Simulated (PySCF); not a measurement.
Correlation energy of Sg⁹³⁺ (seaborgium, charge +93)

[Ne] 3s2 3p1, 2P determinant. Calculation: PySCF 2.14, in an uncontracted even-tempered set (16 s from 38 bohr⁻², ratio 2.5; 10 p from 49 bohr⁻², ratio 2.5; 4 d from 180 bohr⁻², ratio 2.7; 4 f from 280 bohr⁻², ratio 2.7); no relativity, point nucleus. Frozen: 1s2; 11 electrons correlated; the 17 highest virtual orbitals of each spin left out.

```json
{"level": "CCSD", "correlation energy (mhartree)": "-662.58"}
{"level": "(T)", "correlation energy (mhartree)": "-1.64"}
{"level": "CCSD(T)", "correlation energy (mhartree)": "-664.22"}
```

Diagnostics: T1 = 0.00057, D1 = 0.0024, largest double amplitude 0.084.

A non-relativistic calculation at this Z misses sizeable relativistic shifts. Spin-orbit coupling, absent here, splits the open shell strongly.

Cost of the coupled-cluster step: of the order of 26 core-seconds, for 11 correlated electrons.

At this charge a non-relativistic calculation is a model, useful for the Z dependence of the correlation energy.
